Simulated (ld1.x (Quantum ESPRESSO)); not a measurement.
Logarithmic derivatives: Ge (Z = 32), TM

ld1.x (Quantum ESPRESSO) 7.5 input, shortened:

```
&input
   title='Ge', zed=32., rel=1, dft='PBE', iswitch=3,
   config='[Ar] 3d10 4s2 4p2'
 /
 &inputp
   pseudotype=2, tm=.true., lloc=-1, rcloc=1.70,
   nlcc=.true., new_core_ps=.true., rcore=0.65
 /
3
4S  1  0   2.00   0.00  1.55  1.55  0.0
4P  2  1   2.00   0.00  2.30  2.30  0.0
3D  3  2  10.00   0.00  1.15  1.15  0.0
 &test
   configts(1)='3d10 4s2 4p2'
 /
```

The phase is arctan(r·u′/u) with u = r·R(r), unwrapped; energies in Ry, scanned from -4 to 5 Ry. A pole is an energy at which the radial function vanishes at the test radius. The pseudo phase is shifted by a multiple of π to meet the all-electron one at the reference energy, and phase errors are pseudo minus all-electron; the curves can meet again beyond the range given. Levels narrower than the energy grid can be missing from the lists of poles.

For each channel, where are the poles, and over which energies does the pseudopotential scatter like the atom?

```csv
channel,radius (bohr),reference energy (Ry),"poles, all-electron","poles, pseudo",unbroken range about the reference energy with phases within 0.05 rad,phase error 1 Ry above the reference energy (rad)
s,2.50,-0.86,0.25,"0.23, 3.65",below 1.7,-0.004
p,2.50,-0.29,1.44,1.37,below 2.8,-0.005
d,2.50,-2.15,"-2.13, 3.54","-2.13, 3.93",below 0.5,+0.002
```

Phases in the s channel:

```csv
E (Ry),all-electron,pseudo
-4.00,1.330,1.330
-3.52,1.304,1.304
-3.04,1.267,1.266
-2.56,1.209,1.208
-2.08,1.102,1.100
-1.60,0.829,0.826
-1.12,-0.210,-0.211
-0.64,-1.203,-1.204
-0.16,-1.469,-1.472
0.32,-1.584,-1.589
0.80,-1.657,-1.668
1.28,-1.718,-1.742
1.76,-1.783,-1.838
2.24,-1.866,-2.044
2.72,-1.996,-3.141
3.20,-2.257,-4.468
3.68,-2.909,-4.722
4.16,-3.820,-4.873
4.64,-4.243,-5.073
```

Cost: the calculation behind this needed 1.5 s (wall time) on one thread (processor not recorded).
